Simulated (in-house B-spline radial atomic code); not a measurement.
# Removing one electron from Md99+

Closed shell 1s2. Computed with a B-spline radial code for spherical atoms: Koopmans values of Dirac-Hartree-Fock plus a diagonal self-energy, in second order or with its direct term screened (direct RPA, with the hole-particle interaction, or full time-dependent Hartree-Fock), linearised in energy; no-pair Dirac-Coulomb Hamiltonian, finite nucleus. Shifts add to the Koopmans value (the ΔSCF shift is orbital relaxation alone); the final value takes TDHF screening with Breit and QED.

Command:
```bash
python run_mb.py task.json out
```
Settings (nuclear radius in fm, box in bohr, cutoff in hartree):
```
basis_form          2
Z                   101
core_configuration  1s2
rms_radius          5.89206
mass_number         258
speed_of_light      137.036
box_radius          1.587
lmax                7
intervals           54
virtual_cutoff      40804.0
```

Cost of the run: 0.7 s on 1 thread of Arm Neoverse N1, with other jobs on the host.

Energies in eV:

```csv
subshell,Koopmans,ΔSCF shift,second order,direct RPA,hole-particle,TDHF,Breit + QED,final
1s1/2,162890.45,-2.883,?,?,?,?,?,?
```

(1) What does the self-energy do to 1s1/2?

Answers

(1) It shifts the removal energy by -1.297 eV in second order, -1.251 with direct RPA, -1.299 with the hole-particle term and -1.309 with TDHF screening (quasi-particle weight 1.000); Breit and QED add -824.206 eV. The final value is 162064.93 eV, against 162066 ± 7 eV (NIST, tabulated theory). Recoil and two-electron QED terms are left out.
